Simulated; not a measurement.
Dispersion coefficients C6 (hartree bohr^6) between ground-configuration atoms and ions, from the Casimir-Polder integral (3/pi) of alpha_A(iw) alpha_B(iw). All-electron calculation, scalar-relativistic Kohn-Sham, LDA (Slater exchange, Perdew-Wang correlation), spin-polarised, spherical densities, finite nucleus; open shells are filled with parallel spins first (spin-orbit coupling, left out, can overturn this in heavy ions); Fermi nuclear charge, rms radius of each element as measured or else 0.836 A^(1/3) + 0.57 fm. Program: a radial shooting solver on a logarithmic mesh with Libxc functionals. Response by self-consistent Sternheimer equations with the Hartree and adiabatic LDA kernel, the relativistic mass of each level held fixed and spin-orbit coupling left out. For heavy and open-shell atoms this level of theory can miss by tens of per cent.

C6       Ho    Ba+     Th   Md3+     Xe   Gd3+
Ho     1999
Ba+    1513   1150
Th     2250   1705   2565
Md3+  191.0  151.9  236.8  45.76
Xe    669.3  515.2  803.8  105.3  306.5
Gd3+  166.3  132.0  206.0  38.39  90.70  32.34

Static polarisabilities (bohr^3): Ho ([Xe] 4f11 6s2) 140.1, Ba+ ([Xe] 6s1) 110.6, Th ([Rn] 6d2 7s2) 142.9, Md3+ ([Rn] 5f12) 6.555, Xe ([Xe]) 28.73, Gd3+ ([Xe] 4f7) 5.786. The combination rule 2 Ca Cb / ((alpha_b/alpha_a) Ca + (alpha_a/alpha_b) Cb) gives 125.3 for Md3+-Ba+, against 151.9 from the integral.

Timing: 6 timed runs behind this needed 1.1 to 4 s of wall time each (median 1.4 s), on one thread (processor not recorded).
